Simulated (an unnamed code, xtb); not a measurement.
One start relaxed at several levels (xtb for GFN2-xTB, else the unnamed code in def2-TZVP; correlated levels with the program's default frozen cores; the unnamed code runs restricted): [H3O2]+ (intended: SMILES O[OH2+]), torsions set: H3-O1-O2-H4 = 180 deg.

```xyz
5

O      0.3025     0.8413    -0.1823
O     -0.3242    -0.3292     0.3139
H     -0.0162     0.9950    -1.0981
H      0.0323    -0.4410     1.2445
H      0.0055    -1.0663    -0.2781
```
Charge +1, spin multiplicity 1.

Bonds are judged by distance (1.2 times the sum of covalent radii, 1.32 for bridging hydrogen, 1.5 where pieces are held stiffly; atoms across a flat four-ring of two O, N, S or halogen bridges, and doubly bridged s-block atoms, are not joined).

| level | first stationary point | lowering from it (kcal/mol) | final structure | point group | O–O bonds (Å) | O–H bonds (Å) | lowest mode (cm⁻¹) | rough cost (core-s, shared machine) |
|---|---|---|---|---|---|---|---|---|
| GFN2-xTB | minimum | 0.0 | same bonds | Cs | 1.418 | 0.982 to 1.001 | 296 | - |
| HF | minimum | 0.0 | same bonds | Cs | 1.395 | 0.959 to 0.964 | 461 | 10 |
| r2SCAN0 | minimum | 0.0 | same bonds | Cs | 1.424 | 0.974 to 0.980 | 442 | 30 |
| MP2 | minimum | 0.0 | same bonds | Cs | 1.439 | 0.983 to 0.991 | 435 | 30 |
| CCSD(T) | minimum | 0.0 | same bonds | Cs | ___ | ___ | ___ | 400 |

Task: Estimate the withheld CCSD(T) entries.

Result: 
- CCSD(T), O–O bonds (Å): 1.460
- CCSD(T), O–H bonds (Å): 0.983 to 0.989
- CCSD(T), lowest mode (cm⁻¹): 426
